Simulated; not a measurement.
```yaml
crystal:
  periodic: [false, false, false]
  atoms:
    - {symbol: C, position_ang: [-0.791760, -1.233882, 0.702432]}
    - {symbol: C, position_ang: [-0.416428, 0.183096, 0.674865]}
    - {symbol: C, position_ang: [1.033443, 0.425780, 1.025837]}
    - {symbol: Cd, position_ang: [-0.391406, 0.840845, -1.603048]}
    - {symbol: O, position_ang: [-0.569834, 1.555660, -3.455308]}
    - {symbol: H, position_ang: [-1.676348, -1.446185, 0.215710]}
    - {symbol: H, position_ang: [0.072929, -1.834896, 0.137312]}
    - {symbol: H, position_ang: [-0.596579, -1.546947, 1.638669]}
    - {symbol: H, position_ang: [-0.976760, 0.929903, 0.955652]}
    - {symbol: H, position_ang: [1.412816, 1.397395, 0.956899]}
    - {symbol: H, position_ang: [1.852659, -0.128033, 0.437092]}
    - {symbol: H, position_ang: [1.147439, 0.163927, 2.049784]}
    - {symbol: H, position_ang: [0.104267, 1.071962, -3.961212]}
basis:
  gaussian: {orbitals: def2-TZVPP, fitting: {mean_field: cc-pVTZ-jkfit}}
total_charge: 4
hamiltonian: {xc: {name: B97M-V}}
accuracy: high
```

```sh
$ dft run in.yaml --threads 4 --pin off --events-out ev --progress --plain --max-ram 11315MiB
```

Output, abridged:

```
Functional definition: B97M-V
Error: <dir> the basis set cc-pVTZ-JKFIT has no functions for Cd
```
